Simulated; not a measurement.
# Abstraction of Br: GeH(CH3)2Br + CHBrF → GeH(CH3)2 + CHBr2F

Species: GeH(CH3)2Br, singlet; CHBrF `F[CH]Br`, doublet; GeH(CH3)2, doublet; CHBr2F (dibromofluoromethane) `FC(Br)Br`, singlet. A radical takes Br: the energy is the difference in strength between the Ge–Br bond broken and the C–Br bond made.

Shapes, held fixed at every level: PBE0-D4/def2-TZVP. Programs: an electronic-structure code. Electronic energies: no zero-point or thermal term.

```tsv
level	kind	ΔE (kJ/mol)	less CCSD(T)/def2-TZVPP	core time (sum over the molecules)
MP2/def2-TZVPP	perturbation theory	+96.3	-7.0	–
PBE-D4/def2-TZVPP	GGA	+92.0	-11.3	28 s
r2SCAN-D4/def2-TZVPP	meta-GGA	+108.3	+5.0	55 s
PBE0-D4/def2-TZVPP	global hybrid	+103.8	+0.5	37 s
wB97X-V/def2-TZVPP	range-separated hybrid	+109.3	+6.0	92 s
B2PLYP/def2-TZVPP	double hybrid	+104.3	+1.0	60 s
CCSD(T)/def2-TZVPP	coupled cluster or CI	+103.3	0.0	18 min
```

The highest level, CCSD(T)/def2-TZVPP, gives ΔE = +103.3 kJ/mol; the levels span +92.0 to +109.3. The column of differences is taken from that level and isn't an error. No measured value is set beside it here. Open shells run unrestricted. Relativity is left out for Br, Ge. Outer-core shells of Br, Ge are correlated, in sets that cover them unevenly. Core time is wall time times threads, on shared x86 and Arm servers, and rough.

Time and hardware: 27 timed runs behind this (inputs of 4 to 11 atoms) took 1.5 s to 4.5 min of wall time each (median 6 s), on 2 to 4 threads of AMD EPYC 7R13 or Arm Neoverse V1 (where recorded), plus one NVIDIA H100 GPU for one of the runs. Some hosts and some GPUs were shared, so the times are rough. The program was a development build.
